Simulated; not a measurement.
The numbers below are computed, except where a source is named.
Bh I, 107 electrons, occupied as [Rn] 5f14 6d5 7s2.

Code: a radial shooting solver on a logarithmic mesh with Libxc functionals. Model: scalar-relativistic Kohn-Sham, PBE, spin-unpolarised, spherical densities, point nucleus.

Energy parts (eV):
| part | energy |
|---|---|
| total | -1131154.40 |
| kinetic | 1460052.30 |
| electron-nucleus | -2982557.10 |
| Hartree | 408395.85 |
| exchange-correlation | -17045.45 |

Orbitals (lengths in bohr, moments of r in powers of bohr; <r^-3> diverges for s and p1/2; r(max) is where P^2 peaks):
\begin{tabular}{lrrrrrr}
orbital & occ. & eigenvalue (eV) & <r> & r(max) & <r^4> & <r^-3> \\ \hline
1s & 2 & -170795.0 & 0.01062 & 0.005884 & 8.163e-08 & - \\
2s & 2 & -34005.52 & 0.04463 & 0.03729 & 0.00001027 & - \\
2p & 6 & -26205.75 & 0.04412 & 0.03390 & 0.00001161 & 93470 \\
3s & 2 & -8985.964 & 0.1161 & 0.1073 & 0.0003642 & - \\
3p & 6 & -6893.606 & 0.1247 & 0.1147 & 0.0005121 & 24120 \\
3d & 10 & -5527.041 & 0.1146 & 0.09468 & 0.0004077 & 2256 \\
4s & 2 & -2493.580 & 0.2482 & 0.2379 & 0.006890 & - \\
4p & 6 & -1816.732 & 0.2758 & 0.2632 & 0.01077 & 6852 \\
4d & 10 & -1296.023 & 0.2847 & 0.2657 & 0.01312 & 600.3 \\
4f & 14 & -794.0842 & 0.2720 & 0.2251 & 0.01240 & 140.3 \\
5s & 2 & -611.6127 & 0.4952 & 0.4777 & 0.1044 & - \\
5p & 6 & -390.3488 & 0.5697 & 0.5431 & 0.1873 & 1877 \\
5d & 10 & -205.4944 & 0.6491 & 0.6003 & 0.3377 & 142.0 \\
6s & 2 & -98.2944 & 1.049 & 0.9718 & 2.138 & - \\
6p & 6 & -43.6810 & 1.331 & 1.188 & 5.919 & 322.4 \\
5f & 14 & -36.1363 & 0.8305 & 0.6860 & 1.208 & 21.51 \\
7s & 2 & -7.3499 & 2.872 & 2.427 & 139.9 & - \\
6d & 5 & -4.3919 & 2.215 & 1.662 & 70.43 & 10.40 \\
7p & 0 & -1.1291 & 5.031 & 3.846 & 1672 & 14.92 \\
\end{tabular}

The highest occupied level is 6d at -4.392 eV. For comparison, the ionisation energy in NIST's Atomic Spectra Database is 7.7 eV (semi-empirical). In exact Kohn-Sham theory the highest level is minus the ionisation energy, but local and semilocal functionals leave it too shallow, through self-interaction and a potential that decays too fast; potentials with the right tail come closer.

Beside tabulated values, note that spin-unpolarised runs miss the spin-polarisation part of the exchange energy of open shells, and scalar-relativistic runs lack spin-orbit coupling.

The run behind this took 0.26 s on one thread (processor not recorded).
